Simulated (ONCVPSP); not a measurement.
LDA (Perdew-Zunger) ONCV dataset for americium (Am), scalar-relativistic all-electron reference.

The input file (ONCVPSP 4.0.1):

```
# ATOM AND REFERENCE CONFIGURATION
# atsym  z   nc   nv     iexc    psfile
  Am 95.00   13    5        3      upf
#
#   n    l    f
    1    0    2.00
    2    0    2.00
    2    1    6.00
    3    0    2.00
    3    1    6.00
    3    2   10.00
    4    0    2.00
    4    1    6.00
    4    2   10.00
    4    3   14.00
    5    0    2.00
    5    1    6.00
    5    2   10.00
    5    3    7.00
    6    0    2.00
    6    1    6.00
    6    2    1.00
    7    0    1.00
#
# PSEUDOPOTENTIAL AND OPTIMIZATION
# lmax
    3
#
#   l,   rc,      ep,       ncon, nbas, qcut
    0    2.40    0.00    4    8    6.60
    1    2.60    0.00    4    9    6.60
    2    2.65    0.00    4    9    3.30
    3    1.40    0.00    4    9   13.70
#
# LOCAL POTENTIAL
# lloc, lpopt,  rc(5),   dvloc0
    4    3    1.25    4.00
#
# VANDERBILT-KLEINMAN-BYLANDER PROJECTORs
# l, nproj, debl
    0    2    3.90
    1    2    3.90
    2    1    2.60
    3    2    1.80
#
# MODEL CORE CHARGE
# icmod, fcfact, rcfact
    3    5.75    1.15
#
# LOG DERIVATIVE ANALYSIS
# epsh1, epsh2, depsh
   -3.00    5.00    0.02
#
# OUTPUT GRID
# rlmax, drl
    6.00    0.01
#
# TEST CONFIGURATIONS
# ncnf
    4
# nvcnf
#   n    l    f
    5
    5    3    7.00
    6    0    2.00
    6    1    6.00
    6    2    0.00
    7    0    2.00
#
    5
    5    3    7.00
    6    0    2.00
    6    1    6.00
    6    2    0.00
    7    0    1.00
#
    5
    5    3    7.00
    6    0    2.00
    6    1    6.00
    6    2    0.00
    7    0    0.00
#
    5
    5    3    6.00
    6    0    2.00
    6    1    6.00
    6    2    1.00
    7    0    1.00
#
```

Command:

```bash
oncvpsp.x < Am.dat > Am.out
```

The program printed (shortened: citation, most of the input echo, consistency checks and plot data are left out):

```
ONCVPSP  (Optimized Norm-Conservinng Vanderbilt PSeudopotential)
scalar-relativistic version 4.0.1

#   n    l    f        energy (Ha)
    1    0    2.00    -4.6145639E+03
    2    0    2.00    -8.7351652E+02
    2    1    6.00    -7.1673988E+02
    3    0    2.00    -2.2276639E+02
    3    1    6.00    -1.7962578E+02
    3    2   10.00    -1.4418865E+02
    4    0    2.00    -5.7752805E+01
    4    1    6.00    -4.3689507E+01
    4    2   10.00    -3.0234600E+01
    4    3   14.00    -1.6195002E+01
    5    0    2.00    -1.2971348E+01
    5    1    6.00    -8.5387894E+00
    5    2   10.00    -4.0712043E+00
    5    3    7.00    -8.2716216E-02
    6    0    2.00    -1.8590691E+00
    6    1    6.00    -8.2975554E-01
    6    2    1.00    -4.3092799E-02
    7    0    1.00    -1.4511212E-01

Reference configufation results
  iterations    34
  all-electron total energy (Ha)   -3.03753989D+04

Begin loop to  construct optimized pseudo wave functions
and semi-local pseudopoentials for all angular momenta

Calculating optimized projector #   1

 for l=   0

    Fraction of norm inside rc  0.975463
    Optimizing pswf for qcut=   6.60 a_B^-1,  ecut=  21.79 Ha
    Residual kinetic energy error=  1.54D-08 Ha

    Energy error per electron        Cutoff
         Ha          eV             Ha
         0.01000     0.27211        8.95
         0.00100     0.02721       12.14
         0.00010     0.00272       14.67
         0.00001     0.00027       16.68

Calculating optimized projector #   2

 for l=   0

    Fraction of norm inside rc  0.087171
    Optimizing pswf for qcut=   6.60 a_B^-1,  ecut=  21.79 Ha
    Residual kinetic energy error=  9.38D-09 Ha

    Energy error per electron        Cutoff
         Ha          eV             Ha
         0.01000     0.27211        6.78
         0.00100     0.02721       10.98
         0.00010     0.00272       14.06
         0.00001     0.00027       16.48

   Wellstate for l =  1  n =  9
     eigenvalue =   3.0702
     asymptotic potential =   3.5702
     half-point radius =  4.3083

Calculating optimized projector #   1

 for l=   1

    Fraction of norm inside rc  0.911765
    Optimizing pswf for qcut=   6.61 a_B^-1,  ecut=  21.82 Ha
    Residual kinetic energy error=  2.85D-09 Ha

    Energy error per electron        Cutoff
         Ha          eV             Ha
         0.01000     0.27211        4.17
         0.00100     0.02721       10.43
         0.00010     0.00272       13.47
         0.00001     0.00027       15.82

Calculating optimized projector #   2

 for l=   1

    Fraction of norm inside rc  0.170081
    Optimizing pswf for qcut=   6.61 a_B^-1,  ecut=  21.82 Ha
    Residual kinetic energy error=  1.71D-07 Ha

    Energy error per electron        Cutoff
         Ha          eV             Ha
         0.01000     0.27211       10.47
         0.00100     0.02721       15.26
         0.00010     0.00272       17.86
         0.00001     0.00027       19.33

Calculating optimized projector #   1

 for l=   2

    Fraction of norm inside rc  0.306981
    Optimizing pswf for qcut=   3.30 a_B^-1,  ecut=   5.44 Ha
    Residual kinetic energy error=  3.08D-04 Ha

    Energy error per electron        Cutoff
         Ha          eV             Ha
         0.01000     0.27211        3.32
         0.00100     0.02721        4.80
         0.00010     0.00272        7.15
         0.00001     0.00027       27.86

   Wellstate for l =  3  n =  6
     eigenvalue =   1.7173
     asymptotic potential =   2.2173
     half-point radius =  2.6940

Calculating optimized projector #   1

 for l=   3

    Fraction of norm inside rc  0.629700
    Optimizing pswf for qcut=  13.69 a_B^-1,  ecut=  93.71 Ha
    Residual kinetic energy error=  2.47D-06 Ha

    Energy error per electron        Cutoff
         Ha          eV             Ha
         0.01000     0.27211       50.31
         0.00100     0.02721       61.19
         0.00010     0.00272       70.67
         0.00001     0.00027       79.05

Calculating optimized projector #   2

 for l=   3

    Fraction of norm inside rc  0.149427
    Optimizing pswf for qcut=  13.69 a_B^-1,  ecut=  93.71 Ha
    Residual kinetic energy error=  2.76D-08 Ha

    Energy error per electron        Cutoff
         Ha          eV             Ha
         0.01000     0.27211       49.05
         0.00100     0.02721       61.05
         0.00010     0.00272       71.33
         0.00001     0.00027       79.40

Construct Vanderbilt / Kleinmman-Bylander projectors

B matrix Hermiticity error, ll=   0
   1   2    1.6967E-04

  Orthonormal projector coefficients  8.1736E+00  1.3980E+00

B matrix Hermiticity error, ll=   1
   1   2    3.9073E-04

  Orthonormal projector coefficients  7.2770E+00  1.3528E+00

B matrix Hermiticity error, ll=   3
   1   2    4.4255E-04

  Orthonormal projector coefficients -1.1285E+01 -2.8959E+00

Model core correction analysis
  based on d2Exc/dn_idn_j

d2excae - all-electron derivatives

   -1.364562D-02   -1.411982D-02   -1.121615D-02   -3.901063D-03
   -2.744829D-03
   -1.411944D-02   -1.952707D-02   -1.577452D-02   -3.440316D-03
   -1.448827D-03
   -1.121558D-02   -1.577432D-02   -1.738161D-02   -6.961484D-03
   -3.655474D-03
   -3.900495D-03   -3.440046D-03   -6.961035D-03   -1.605132D-02
   -1.824177D-02
   -2.744021D-03   -1.448784D-03   -3.654899D-03   -1.823569D-02
   -2.359206D-02

d2excps - pseudofunction derivatives with no core correction

   -2.635206D-02   -2.402672D-02   -1.630752D-02   -4.395815D-03
   -3.464175D-03
   -2.402651D-02   -2.523682D-02   -1.867860D-02   -3.921671D-03
   -1.900014D-03
   -1.630713D-02   -1.867852D-02   -1.893506D-02   -7.294907D-03
   -3.877559D-03
   -4.395778D-03   -3.922240D-03   -7.295452D-03   -1.614820D-02
   -1.827336D-02
   -3.463409D-03   -1.899998D-03   -3.876988D-03   -1.826728D-02
   -2.363019D-02

rms 2nd derivative error    4.309105E-03

rmatch, rhocmatch    1.0882    8.5288

Teter function model core charge with specified parameters

d2excps - pseudofunction derivatives with core correction

   -1.897047D-02   -1.847940D-02   -1.398842D-02   -4.242640D-03
   -3.040459D-03
   -1.847912D-02   -2.040203D-02   -1.662176D-02   -3.767400D-03
   -1.554285D-03
   -1.398797D-02   -1.662162D-02   -1.787574D-02   -7.199774D-03
   -3.742513D-03
   -4.242105D-03   -3.767164D-03   -7.199363D-03   -1.613711D-02
   -1.826443D-02
   -3.039659D-03   -1.554243D-03   -3.741940D-03   -1.825835D-02
   -2.360354D-02

rms 2nd derivative error    1.843535E-03

Pseudoatom total energy  -83.893154

Diagnostic tests using Vanderbilt-Kleinman-Bylander pseudopotentials
  1 or more projectors used as specified by nproj input data

   l    rcore       rmatch      e in        delta e   norm test  slope test

   0   2.4112730   2.4844845  -1.8590691   0.0000009   1.0001670   1.0001558
   0   2.4112730   2.4844845  -0.1451121   0.0000009   1.0000227   1.0000189

   1   2.6062744   2.6854065  -0.8297555  -0.0000002   1.0000764   1.0000779
   1   2.6062744   2.6854065   3.0702445   0.0000032   1.0002114   1.0002114

   2   2.6534694   2.7340345  -0.0430928   0.0000006   1.0000032   1.0000037

   3   1.4074343   1.4501670  -0.0827162   0.0000095   1.0001948   1.0001631
   3   1.4074343   1.4501670   1.7172838  -0.0000130   1.0005305   1.0005305

 Testing for bound ghosts
   n   l    E NL Schr. Eq   E Basis Diag.   E Cutoff

   1   0       -1.859068       -1.859042     45.64
   2   0       -0.145111       -0.128607     45.64

   2   1       -0.829756       -0.829747     58.41

   3   2       -0.043092       -0.034166     48.77

   4   3       -0.082707       -0.075558    249.06

 Testing for highly-localized positive-energy ghosts
       l    <radius>/rc     E Basis Diag.   E Cutoff

       0        0.536220        2.100494     45.64  WARNING - GHOST(+)

       1        0.754742        6.252029     58.41  WARNING - GHOST(+)

Test configuration 0

   n   l     f        eae           eps        diff
   1   0  2.0000-4614.56392696
   2   0  2.0000 -873.51651574
   2   1  6.0000 -716.73988193
   3   0  2.0000 -222.76639071
   3   1  6.0000 -179.62578427
   3   2 10.0000 -144.18864621
   4   0  2.0000  -57.75280527
   4   1  6.0000  -43.68950739
   4   2 10.0000  -30.23460044
   4   3 14.0000  -16.19500170
   5   0  2.0000  -12.97134847
   5   1  6.0000   -8.53878938
   5   2 10.0000   -4.07120434
   5   3  7.0000   -0.08271622   -0.08270676    9.45D-06
   6   0  2.0000   -1.85906906   -1.85906814    9.22D-07
   6   1  6.0000   -0.82975554   -0.82975578   -2.32D-07
   6   2  1.0000   -0.04309280   -0.04309217    6.26D-07
   7   0  1.0000   -0.14511212   -0.14511123    8.94D-07

    Total energies and differences
      AE_ref= -3.03753989D+04  AE_tst= -3.03753989D+04  dif=  0.00D+00
      PS_ref= -8.38931542D+01  PS_tst= -8.38931542D+01  dif= -5.26D-13
      PSP excitation error=  5.26D-13

Test configuration 1

   n   l     f        eae           eps        diff
   1   0  2.0000-4614.57707041
   2   0  2.0000 -873.53086230
   2   1  6.0000 -716.75423766
   3   0  2.0000 -222.78016603
   3   1  6.0000 -179.63955508
   3   2 10.0000 -144.20255868
   4   0  2.0000  -57.76661637
   4   1  6.0000  -43.70334985
   4   2 10.0000  -30.24848422
   4   3 14.0000  -16.20882007
   5   0  2.0000  -12.98562480
   5   1  6.0000   -8.55332312
   5   2 10.0000   -4.08635117
   5   3  7.0000   -0.09862805   -0.09799403    6.34D-04
   6   0  2.0000   -1.87674965   -1.87615966    5.90D-04
   6   1  6.0000   -0.84619863   -0.84647412   -2.75D-04
   7   0  2.0000   -0.14968373   -0.14972601   -4.23D-05

    Total energies and differences
      AE_ref= -3.03753989D+04  AE_tst= -3.03754998D+04  dif= -1.01D-01
      PS_ref= -8.38931542D+01  PS_tst= -8.39941303D+01  dif= -1.01D-01
      PSP excitation error=  1.05D-05

Test configuration 2

   n   l     f        eae           eps        diff
   1   0  2.0000-4614.81076396
   2   0  2.0000 -873.76350337
   2   1  6.0000 -716.98691455
   3   0  2.0000 -223.01184214
   3   1  6.0000 -179.87122888
   3   2 10.0000 -144.43426902
   4   0  2.0000  -57.99846057
   4   1  6.0000  -43.93522270
   4   2 10.0000  -30.48035234
   4   3 14.0000  -16.44058174
   5   0  2.0000  -13.21759587
   5   1  6.0000   -8.78552142
   5   2 10.0000   -4.31904982
   5   3  7.0000   -0.33200086   -0.33138010    6.21D-04
   6   0  2.0000   -2.11235144   -2.11144456    9.07D-04
   6   1  6.0000   -1.08156523   -1.08165381   -8.86D-05
   7   0  1.0000   -0.34315396   -0.34317042   -1.65D-05

    Total energies and differences
      AE_ref= -3.03753989D+04  AE_tst= -3.03752555D+04  dif=  1.43D-01
      PS_ref= -8.38931542D+01  PS_tst= -8.37496357D+01  dif=  1.44D-01
      PSP excitation error= -2.07D-04

Test configuration 3

psatom: WARNING lschvkbb convergence error n,l,iter=   3   2   3
ea(ii),et,emin,emax -4.309217E-02 -4.740139E-02 -4.740139E-02 -4.740139E-02
run_config: WARNING for fully non-local PS atom, stg. 1
 WARNING no output for configuration 4

Test configuration 4

   n   l     f        eae           eps        diff
   1   0  2.0000-4614.97450949
   2   0  2.0000 -873.93487896
   2   1  6.0000 -717.15775332
   3   0  2.0000 -223.19391048
   3   1  6.0000 -180.05330482
   3   2 10.0000 -144.61571991
   4   0  2.0000  -58.17903140
   4   1  6.0000  -44.11542848
   4   2 10.0000  -30.66050477
   4   3 14.0000  -16.62188405
   5   0  2.0000  -13.39540797
   5   1  6.0000   -8.96010679
   5   2 10.0000   -4.48617320
   5   3  6.0000   -0.46052980   -0.46054351   -1.37D-05
   6   0  2.0000   -2.23038000   -2.23380398   -3.42D-03
   6   1  6.0000   -1.17216345   -1.17283522   -6.72D-04
   6   2  1.0000   -0.29858030   -0.29747114    1.11D-03
   7   0  1.0000   -0.36891595   -0.36917968   -2.64D-04

    Total energies and differences
      AE_ref= -3.03753989D+04  AE_tst= -3.03751366D+04  dif=  2.62D-01
      PS_ref= -8.38931542D+01  PS_tst= -8.36324999D+01  dif=  2.61D-01
      PSP excitation error=  1.62D-03
```

The run took about 7.1 s on one core of a shared server CPU.
